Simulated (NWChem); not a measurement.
System: CH$_{7}$AlO$_{2}$; SMILES of its parts CO.[OH][AlH2]

NWChem printed, in part:

```
             Northwest Computational Chemistry Package (NWChem) 7.3.0
             --------------------------------------------------------

                             Geometry "geometry" -> ""
                             -------------------------

 Output coordinates in angstroms (scale by  1.889725989 to convert to a.u.)

  No.       Tag          Charge          X              Y              Z
 ---- ---------------- ---------- -------------- -------------- --------------
    1 Al                  13.0000    -0.63073100    -0.89456000    -0.01056000
    2 H                    1.0000    -1.23410300    -1.30777800    -1.43532800
    3 H                    1.0000    -1.53642000    -1.06066000     1.30102800
    4 O                    8.0000     1.09487900    -1.04675800     0.16585500
    5 H                    1.0000     1.61130600    -1.61023900    -0.41190500
    6 C                    6.0000     0.54781000     1.91236800    -0.06090900
    7 O                    8.0000    -0.62478700     1.09956900     0.00936200
    8 H                    1.0000     0.42966700     2.68248500    -0.83713100
    9 H                    1.0000     1.36847200     1.22627500    -0.30168700
   10 H                    1.0000     0.75063500     2.37915300     0.91383100
   11 H                    1.0000    -1.33702400     1.52502500     0.50058200

 Effective nuclear repulsion energy (a.u.)     175.2905333152

                                 NWChem DFT Module
                                 -----------------

 Summary of "ao basis" -> "ao basis" (spherical)
 ------------------------------------------------------------------------------
       Tag                 Description            Shells   Functions and Types
 ---------------- ------------------------------  ------  ---------------------
 Al                        def2-svpd                10       24   5s3p2d
 H                         def2-svpd                 4        8   2s2p
 O                         def2-svpd                 9       23   4s3p2d
 C                         def2-svpd                 8       20   4s2p2d

            General Information
            -------------------
          SCF calculation type: DFT
          Wavefunction type:  closed shell.
          No. of atoms     :    11
          No. of electrons :    42
           Alpha electrons :    21
            Beta electrons :    21
          Charge           :     0
          Spin multiplicity:     1
          Use of symmetry is: off; symmetry adaption is: off
          Maximum number of iterations: 150
          AO basis - number of functions:   146
                     number of shells:    64
          Convergence on energy requested:  1.00D-06
          Convergence on density requested:  1.00D-05
          Convergence on gradient requested:  5.00D-04

              XC Information
              --------------
                  TPSS metaGGA Exchange Functional  1.000
             TPSS03 metaGGA Correlation Functional  1.000

             Grid Information
             ----------------
          Grid used for XC integration:  medium
          Radial quadrature: Mura-Knowles
          Angular quadrature: Lebedev.
          Tag              B.-S. Rad. Rad. Pts. Rad. Cut. Ang. Pts.
          ---              ---------- --------- --------- ---------
          Al                  1.25       88          11.0       590
          H                   0.35       45          13.0       434
          O                   0.60       49          11.0       434
          C                   0.70       49          12.0       434
          Grid pruning is: on
          Number of quadrature shells:   550
          Spatial weights used:  Erf1

      Superposition of Atomic Density Guess
      -------------------------------------

 Sum of atomic energies:        -432.30023710

      Non-variational initial energy
      ------------------------------

 Total energy =    -433.762023
 1-e energy   =    -944.225027
 2-e energy   =     335.172471
 HOMO         =      -0.342006
 LUMO         =       0.022692

   convergence    iter        energy       DeltaE   RMS-Dens  Diis-err
 ---------------- ----- ----------------- --------- --------- ---------
 d= 0,ls=0.0,diis     1   -434.9870734273 -6.10D+02  1.55D-02  8.22D-01
 d= 0,ls=0.0,diis     2   -434.6698084568  3.17D-01  8.47D-03  3.89D+00
 d= 0,ls=0.0,diis     3   -435.0815145434 -4.12D-01  1.73D-03  5.62D-02
 d= 0,ls=0.0,diis     4   -435.0851478667 -3.63D-03  6.48D-04  2.21D-02
 d= 0,ls=0.0,diis     5   -435.0871935056 -2.05D-03  1.87D-04  1.65D-03
  Resetting Diis
 d= 0,ls=0.0,diis     6   -435.0873379058 -1.44D-04  5.31D-05  9.62D-05
 d= 0,ls=0.0,diis     7   -435.0873486648 -1.08D-05  2.62D-05  4.81D-06
 d= 0,ls=0.0,diis     8   -435.0873481730  4.92D-07  1.57D-05  9.31D-06
 d= 0,ls=0.0,diis     9   -435.0873492084 -1.04D-06  3.50D-06  4.49D-07
 d= 0,ls=0.0,diis    10   -435.0873492500 -4.16D-08  8.09D-07  1.75D-08

         Total DFT energy =     -435.087349249969
      One electron energy =     -948.255445938360
           Coulomb energy =      381.800126242314
    Exchange-Corr. energy =      -43.922562869094
 Nuclear repulsion energy =      175.290533315170

 Numeric. integr. density =       41.999989167542

                       DFT Final Molecular Orbital Analysis
                       ------------------------------------

 Vector   19  Occ=2.000000D+00  E=-2.655491D-01
              MO Center=  1.7D-01, -9.9D-01,  4.9D-01, r^2= 2.7D+00
   Bfn.  Coefficient  Atom+Function         Bfn.  Coefficient  Atom+Function
  ----- ------------  ---------------      ----- ------------  ---------------
    47      0.382794   4 O  pz               45      0.267876   4 O  px
    50      0.260348   4 O  pz               33      0.253349   3 H  s
    44      0.229095   4 O  s                34      0.178788   3 H  s
    48      0.162970   4 O  px                9     -0.153631   1 Al px
    12     -0.134409   1 Al px                4     -0.122574   1 Al s

 Vector   20  Occ=2.000000D+00  E=-2.522761D-01
              MO Center=  6.6D-01, -9.9D-01, -9.3D-02, r^2= 2.0D+00
   Bfn.  Coefficient  Atom+Function         Bfn.  Coefficient  Atom+Function
  ----- ------------  ---------------      ----- ------------  ---------------
    46      0.461436   4 O  py               49      0.321851   4 O  py
    45      0.265771   4 O  px               25      0.176462   2 H  s
    48      0.171304   4 O  px               47     -0.133568   4 O  pz
    26      0.124299   2 H  s                44      0.107568   4 O  s
    50     -0.098769   4 O  pz               12     -0.093123   1 Al px

 Vector   21  Occ=2.000000D+00  E=-2.231133D-01
              MO Center= -6.8D-01, -1.1D+00, -6.8D-02, r^2= 3.4D+00
   Bfn.  Coefficient  Atom+Function         Bfn.  Coefficient  Atom+Function
  ----- ------------  ---------------      ----- ------------  ---------------
    25      0.300146   2 H  s                47      0.286211   4 O  pz
    33     -0.276751   3 H  s                44      0.214813   4 O  s
    26      0.212407   2 H  s                34     -0.202144   3 H  s
    50      0.190672   4 O  pz               11     -0.179727   1 Al pz
    14     -0.139609   1 Al pz               46     -0.127793   4 O  py

 Vector   22  Occ=0.000000D+00  E=-3.269141D-02
              MO Center= -1.3D+00,  1.6D+00,  4.8D-01, r^2= 4.9D+00
   Bfn.  Coefficient  Atom+Function         Bfn.  Coefficient  Atom+Function
  ----- ------------  ---------------      ----- ------------  ---------------
   103      0.728256   7 O  py              132     -0.635582  10 H  s
    95      0.578670   7 O  s                 5      0.537461   1 Al s
   116     -0.533200   8 H  s                74      0.486207   6 C  s
   140     -0.385860  11 H  s               102     -0.383301   7 O  px
   104      0.325541   7 O  pz              124      0.322550   9 H  s

 Vector   23  Occ=0.000000D+00  E=-5.590548D-03
              MO Center=  6.0D-01, -4.0D-01, -1.6D-01, r^2= 1.0D+01
   Bfn.  Coefficient  Atom+Function         Bfn.  Coefficient  Atom+Function
  ----- ------------  ---------------      ----- ------------  ---------------
    75      2.141682   6 C  s                95     -1.336521   7 O  s
     5      1.048641   1 Al s                 4     -0.991209   1 Al s
    74      0.824256   6 C  s               116     -0.739347   8 H  s
   132     -0.662823  10 H  s                44      0.507020   4 O  s
   124     -0.456691   9 H  s               103     -0.380803   7 O  py

 Vector   24  Occ=0.000000D+00  E= 2.115399D-02
              MO Center=  1.1D+00,  1.2D+00, -2.2D-01, r^2= 1.1D+01
   Bfn.  Coefficient  Atom+Function         Bfn.  Coefficient  Atom+Function
  ----- ------------  ---------------      ----- ------------  ---------------
    75      4.802609   6 C  s                95     -2.126208   7 O  s
    74      2.007594   6 C  s               116     -1.526766   8 H  s
   132     -1.463204  10 H  s               102     -1.324523   7 O  px
     5     -0.976375   1 Al s               124     -0.849255   9 H  s
    44     -0.789200   4 O  s               103     -0.741375   7 O  py

     Multipole analysis of the density
     ---------------------------------

     L   x y z        total         alpha         beta         nuclear
     -   - - -        -----         -----         ----         -------
     0   0 0 0     -0.000000    -21.000000    -21.000000     42.000000

     1   1 0 0      0.235679      1.156597      1.156597     -2.077516
     1   0 1 0      1.656089     -3.047478     -3.047478      7.751046
     1   0 0 1     -0.087546     -0.637517     -0.637517      1.187489

     2   2 0 0    -25.006355    -67.093190    -67.093190    109.180025
     2   1 1 0     -3.143369     -5.468819     -5.468819      7.794270
     2   1 0 1     -2.235643     -0.484244     -0.484244     -1.267155
     2   0 2 0    -19.468353   -139.895418   -139.895418    260.322483
     2   0 1 1      1.801394      1.615259      1.615259     -1.429124
     2   0 0 2    -27.495220    -24.540174    -24.540174     21.585127

            General Information
            -------------------
          SCF calculation type: DFT
          Wavefunction type:  closed shell.
          No. of atoms     :    11
          No. of electrons :    42
           Alpha electrons :    21
            Beta electrons :    21
          Charge           :     0
          Spin multiplicity:     1
          Use of symmetry is: off; symmetry adaption is: off
          Maximum number of iterations: 150
          AO basis - number of functions:   146
                     number of shells:    64
          Convergence on energy requested:  1.00D-06
          Convergence on density requested:  1.00D-05
          Convergence on gradient requested:  5.00D-04

              XC Information
              --------------
                  TPSS metaGGA Exchange Functional  1.000
             TPSS03 metaGGA Correlation Functional  1.000

             Grid Information
             ----------------
          Grid used for XC integration:  medium
          Radial quadrature: Mura-Knowles
          Angular quadrature: Lebedev.
          Tag              B.-S. Rad. Rad. Pts. Rad. Cut. Ang. Pts.
          ---              ---------- --------- --------- ---------
          Al                  1.25       88          11.0       590
          H                   0.35       45          13.0       434
          O                   0.60       49          11.0       434
          C                   0.70       49          12.0       434
          Grid pruning is: on
          Number of quadrature shells:   550
          Spatial weights used:  Erf1

          Convergence Information
          -----------------------
          Convergence aids based upon iterative change in
          total energy or number of iterations.
          Levelshifting, if invoked, occurs when the
          HOMO/LUMO gap drops below (HL_TOL):  1.00D-02
          DIIS, if invoked, will attempt to extrapolate
          using up to (NFOCK): 10 stored Fock matrices.

                    Damping( 0%)  Levelshifting(0.5)       DIIS
                  --------------- ------------------- ---------------
          dE  on:    start            ASAP                start
          dE off:    2 iters        150 iters           150 iters

                            NWChem DFT Gradient Module
                            --------------------------

  charge          =   0.00
  wavefunction    = closed shell

                         DFT ENERGY GRADIENTS

    atom               coordinates                        gradient
                 x          y          z           x          y          z
   1 Al     -1.191909  -1.690473  -0.019956    0.011635   0.001987   0.000885
   2 H      -2.332117  -2.471342  -2.712377   -0.000299  -0.000472  -0.000758
   3 H      -2.903413  -2.004357   2.458586   -0.000184  -0.000022   0.000577
   4 O       2.069021  -1.978086   0.313421   -0.006069  -0.002790  -0.005879
   5 H       3.044927  -3.042910  -0.778388   -0.004912   0.004958   0.004835
   6 C       1.035211   3.613852  -0.115101   -0.013552  -0.008052   0.000423
   7 O      -1.180676   2.077884   0.017692    0.006402   0.007452   0.002515
   8 H       0.811953   5.069162  -1.581948    0.000942  -0.000173   0.000790
   9 H       2.586037   2.317324  -0.570106   -0.000358  -0.000154   0.000905
  10 H       1.418494   4.495947   1.726890    0.000798  -0.000250  -0.000959
  11 H      -2.526609   2.881879   0.945963    0.005597  -0.002484  -0.003332
```

Level: TPSS/def2-SVPD. Coordinates come from a PBE0/def2-SVP optimisation.

Problem. Write an input that gives this output.

Solution. This is not unique; one that fits is the input that was run:
```
start job
memory heap 200 mb stack 900 mb global 1100 mb
geometry units angstroms noautosym nocenter noautoz
  Al    -0.630731    -0.894560    -0.010560
  H     -1.234103    -1.307778    -1.435328
  H     -1.536420    -1.060660     1.301028
  O      1.094879    -1.046758     0.165855
  H      1.611306    -1.610239    -0.411905
  C      0.547810     1.912368    -0.060909
  O     -0.624787     1.099569     0.009362
  H      0.429667     2.682485    -0.837131
  H      1.368472     1.226275    -0.301687
  H      0.750635     2.379153     0.913831
  H     -1.337024     1.525025     0.500582
end
basis spherical
  * library def2-svpd
end
dft
  xc xtpss03 ctpss03
  iterations 150
end
task dft gradient
```
